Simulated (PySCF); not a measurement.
Job file and geometry (Å, from PBE0-D3(BJ)/def2-SVP) of an NMR shielding run on `[GeH3][O][C@@H]1CCCCS1`, C₅H₁₂GeOS, GIAO PBE0/pcSseg-1 NMR shielding, non-relativistic, gas phase (PySCF); density fitting, a coarse starting grid and PySCF grid level 2 are the driver's defaults:

```
$ OMP_NUM_THREADS=1 python probes_run.py task.json out

{"job": {"kind": "nmr", "xc": "PBE0", "basis": "pcSseg-1"}, "charge": 0, "multiplicity": 1}
Ge     3.369731    -0.597641     0.144151
O      2.059434     0.613789     0.371355
C      0.814940     0.409394    -0.197862
C     -0.050600     1.638548    -0.009660
C     -1.415143     1.512604    -0.681369
C     -2.239758     0.326182    -0.190308
C     -1.526711    -1.004585    -0.373359
S      0.024808    -1.074503     0.568264
H      3.228242    -1.735897     1.165794
H      4.650160     0.212096     0.385852
H      3.280622    -1.119618    -1.303090
H      0.895662     0.183332    -1.283618
H     -0.155520     1.812812     1.073673
H      0.501707     2.497513    -0.426604
H     -1.271662     1.421957    -1.773839
H     -1.982198     2.444225    -0.527480
H     -3.200163     0.297088    -0.733262
H     -2.479424     0.454973     0.878631
H     -1.314824    -1.196148    -1.439893
H     -2.136908    -1.843727    -0.007427
```

Q: What does the program print?

A: 
```
coarse grid: 74480 points
cycle   1  E = -2747.0539994561  dE =  2.060e-01  |g| = 1.100e+00  |ddm| = 4.084e+00
cycle   2  E = -2746.8410335010  dE =  2.130e-01  |g| = 1.510e+00  |ddm| = 1.813e+00
cycle   3  E = -2747.1769077484  dE = -3.359e-01  |g| = 2.907e-01  |ddm| = 1.391e+00
cycle   4  E = -2747.1915897012  dE = -1.468e-02  |g| = 7.458e-02  |ddm| = 2.797e-01
cycle   5  E = -2747.1924010159  dE = -8.113e-04  |g| = 1.435e-02  |ddm| = 7.727e-02
cycle   6  E = -2747.1924496921  dE = -4.868e-05  |g| = 5.732e-03  |ddm| = 2.360e-02
cycle   7  E = -2747.1924569022  dE = -7.210e-06  |g| = 9.570e-04  |ddm| = 5.754e-03
final grid: 156496 points
cycle   8  E = -2747.1923898125  dE = -7.098e-08  |g| = 1.100e-03  |ddm| = 3.207e-03
cycle   9  E = -2747.1923896214  dE =  1.910e-07  |g| = 1.453e-03  |ddm| = 2.452e-03
cycle  10  E = -2747.1923900890  dE = -4.676e-07  |g| = 1.267e-04  |ddm| = 1.302e-03
cycle  11  E = -2747.1923900927  dE = -3.681e-09  |g| = 2.942e-05  |ddm| = 1.778e-04
cycle  12  E = -2747.1923900928  dE = -1.237e-10  |g| = 6.416e-06  |ddm| = 2.782e-05
converged SCF energy = -2747.1923900928

GIAO shielding tensors (ppm)
atom      isotropic    diamagn.    paramagn.     s11        s22        s33       span
  0 Ge    1404.121    2755.316   -1351.194   1274.786   1315.070   1622.508    347.722
  1 O      277.562     401.165    -123.603    255.442    261.750    315.494     60.052
  2 C       96.799     248.451    -151.652     74.915     84.433    131.049     56.133
  3 C      144.239     245.774    -101.535    134.549    139.670    158.498     23.949
  4 C      156.151     246.817     -90.666    150.453    153.939    164.061     13.608
  5 C      155.874     246.803     -90.929    143.373    158.216    166.034     22.661
  6 C      149.603     250.655    -101.052    136.651    149.203    162.955     26.305
  7 S      457.893    1058.668    -600.775    301.214    451.692    620.774    319.559
  8 H       25.855      28.012      -2.157     18.647     23.092     35.826     17.179
  9 H       26.395      27.073      -0.678     19.742     21.894     37.547     17.805
 10 H       26.304      28.082      -1.778     20.212     22.984     35.718     15.506
 11 H       26.897      33.185      -6.288     23.534     28.283     28.874      5.340
 12 H       29.653      30.292      -0.638     26.605     28.617     33.737      7.132
 13 H       29.239      29.932      -0.693     24.425     28.483     34.809     10.384
 14 H       30.096      30.366      -0.269     26.163     28.366     35.761      9.598
 15 H       29.541      28.381       1.160     24.101     27.533     36.989     12.888
 16 H       29.712      28.213       1.500     24.791     27.296     37.050     12.259
 17 H       30.030      29.640       0.390     26.535     27.573     35.981      9.445
 18 H       28.867      31.263      -2.397     23.528     27.904     35.168     11.641
 19 H       28.916      30.212      -1.296     23.077     26.917     36.755     13.678
```

Q: Turn these shieldings into chemical shifts. δ = σ(ref) − σ, references computed at the same level: 73Ge (σref 1330.28) against GeMe4; 17O (σref 334.56) against H2O; 13C (σref 184.41) and 1H (σref 31.27) vs TMS; 33S (σref 495.66) vs CS2.

A: Averaging equivalent atoms: Ge 0: -74; O 1: 57.0; C 2: 87.6; C 3: 40.2; C 6: 34.8; C 5: 28.5; C 4: 28.3; S 7: 38; H 8/9/10: 5.08; H 11: 4.37; H 18: 2.40; H 19: 2.35; H 13: 2.03; H 15: 1.73; H 12: 1.61; H 16: 1.55; H 17: 1.24; H 14: 1.17 ppm. Experimental scales use liquid or dissolved standards, which lie at an offset from isolated H2O (liquid H2O: subtract about 36 ppm).

Relativistic effects, spin–orbit coupling among them, are left out; they matter for Ge and for the light atoms bonded to it.

Size and cost of the density-fitted run: 227 basis functions, 100 s wall time on 1 thread of an Arm Neoverse N1, shared host; peak memory 1.1 GiB.
